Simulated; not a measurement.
All-electron atom: the livermorium ion Lv14+ in [Rn] 5f13 6d3 (not the ground configuration). All-electron calculation, non-relativistic Kohn-Sham, PBE, spin-polarised, spherical densities, point nucleus; open shells are filled with parallel spins first (spin-orbit coupling, left out, can overturn this in heavy ions); relativity is left out, which matters for an element this heavy. Program: a radial shooting solver on a logarithmic mesh with Libxc functionals.

X-ray form factor f0, the Fourier transform of the density (f0(0) = 102):

| sin(theta)/lambda (1/angstrom) | f0 (electrons) |
|---|---|
| 0.05 | 101.487 |
| 0.1 | 99.985 |
| 0.15 | 97.599 |
| 0.2 | 94.489 |
| 0.25 | 90.845 |
| 0.3 | 86.866 |
| 0.4 | 78.613 |
| 0.5 | 70.821 |
| 0.6 | 63.986 |
| 0.8 | 53.175 |
| 1 | 45.101 |
| 1.25 | 37.659 |
| 1.5 | 32.371 |
| 2 | 24.716 |

The run behind this needed 0.28 s of wall time on one thread (processor not recorded).
